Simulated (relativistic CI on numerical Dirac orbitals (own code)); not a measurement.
**Level scheme of Po61+**

These numbers are calculated, not measured: Dirac-Coulomb-Breit CI, KLI orbitals optimised for each configuration, model QED (radiative potential, 1s self-energy scaled to tabulated hydrogen-like ionisation energies), unscaled Slater integrals (own radial code, finite nucleus).

CI space (outside the closed core [Ne]): 3s²3p⁶3d⁵, 3s²3p⁵3d⁶, 3s²3p⁴3d⁷, 3s3p⁶3d⁶, 3p⁶3d⁷, 3s3p⁵3d⁷, 3s²3p⁶3d⁴4s, 3s²3p⁶3d⁴4p, 3s²3p⁴3d⁶4s, 3s²3p⁵3d⁵4s, 3s²3p⁶3d⁴4f, 3s²3p⁶3d³4s², 3s3p⁶3d⁵4s. Levels of other configurations are missing.

The lowest level is 3s²3p⁶3d⁵ ²D5/2, with 27 % of that term; Hund's rules for 3s²3p⁶3d⁵ give ⁶S with J = 5/2, of which the calculation keeps J, while another term leads.

```tsv
No.	Configuration	Term	J	E (eV)	%	Next component (%)	Landé g
1	3s²3p⁶3d⁵	²D	5/2	0.000	27	23 ⁴P	1.237
2	3s²3p⁶3d⁵	⁶S	5/2	114.944	31	23 ²F	1.316
3	3s²3p⁶3d⁵	⁴G	7/2	128.242	30	27 ²F	1.157
4	3s²3p⁶3d⁵	²H	11/2	129.355	46	29 ⁴G	1.087
5	3s²3p⁶3d⁵	⁴D	3/2	130.845	37	27 ⁴P	1.118
6	3s²3p⁶3d⁵	²G	9/2	136.757	35	23 ⁴F	1.122
7	3s²3p⁶3d⁵	²D	5/2	141.704	39	22 ⁴D	1.119
8	3s²3p⁶3d⁵	²F	7/2	146.768	39	36 ²G	1.059
9	3s²3p⁶3d⁵	⁴P	1/2	147.519	36	35 ²S	1.737
10	3s²3p⁶3d⁵	²D	3/2	169.082	66	16 ⁴F	0.803
11	3s²3p⁶3d⁵	⁶S	5/2	241.547	38	26 ⁴G	1.323
12	3s²3p⁶3d⁵	⁴G	11/2	252.385	51	49 ²I	1.086
13	3s²3p⁶3d⁵	⁴D	7/2	252.397	52	43 ⁴G	1.204
14	3s²3p⁶3d⁵	⁴G	9/2	254.888	65	34 ²G	1.136
15	3s²3p⁶3d⁵	²I	13/2	258.034	100		1.061
16	3s²3p⁶3d⁵	⁴D	1/2	261.767	79	18 ²S	0.411
17	3s²3p⁶3d⁵	⁴P	3/2	262.634	54	36 ⁴F	1.152
18	3s²3p⁶3d⁵	²F	5/2	263.881	42	34 ⁴D	1.019
19	3s²3p⁶3d⁵	²H	9/2	269.783	53	46 ⁴F	1.091
20	3s²3p⁶3d⁵	²G	7/2	272.913	61	35 ²F	0.975
21	3s²3p⁶3d⁵	²D	3/2	275.692	82	17 ⁴D	0.856
22	3s²3p⁶3d⁵	⁴F	5/2	275.851	66	26 ²D	1.045
23	3s²3p⁶3d⁵	²G	7/2	283.428	49	31 ²F	1.021
24	3s²3p⁶3d⁵	⁴P	1/2	283.652	49	43 ²P	1.734
25	3s²3p⁶3d⁵	²G	9/2	294.303	81	10 ⁴F	1.100
26	3s²3p⁶3d⁵	²P	3/2	312.933	74	23 ²D	1.171
27	3s²3p⁶3d⁵	²D	5/2	318.162	82	9 ²F	1.168
28	3s²3p⁶3d⁵	⁴P	5/2	380.656	33	25 ²F	1.248
29	3s²3p⁶3d⁵	²F	7/2	391.843	28	25 ⁴F	1.170
30	3s²3p⁶3d⁵	²H	11/2	393.137	53	27 ²I	1.066
```

Energies count from the lowest computed level.

The mean weight of the leading LS term, summed over parents, in these 30 levels is 53 %, and that of the leading jj configuration (from the same eigenvectors) 98 %, so the LS labels are nominal.

At this charge energies of transitions that change n are usually good to better than 1 %, and those within a shell (Δn = 0) to a few per cent.

LS names give the leading component of a level, which can be under half, so a name can repeat, a term be missing and a line seem to break the LS rules.

Cost: the run behind this needed 2.3 s on one thread (processor not recorded).
